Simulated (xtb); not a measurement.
xtb input:

```bash
xtb mol.xyz --gfn 1 --sp --chrg 1 --uhf 1
```
mol.xyz:
```
4

As     0.00045192    -0.00002513     0.03588445
H     -0.85415354    -1.15899954    -0.38484631
H     -0.58425653     1.31537723    -0.38651254
H      1.42349666    -0.15554841    -0.41282789
```

**Question.** What final total energy does it print?

**Answer.** -3.39222 Eh (GFN1-xTB).
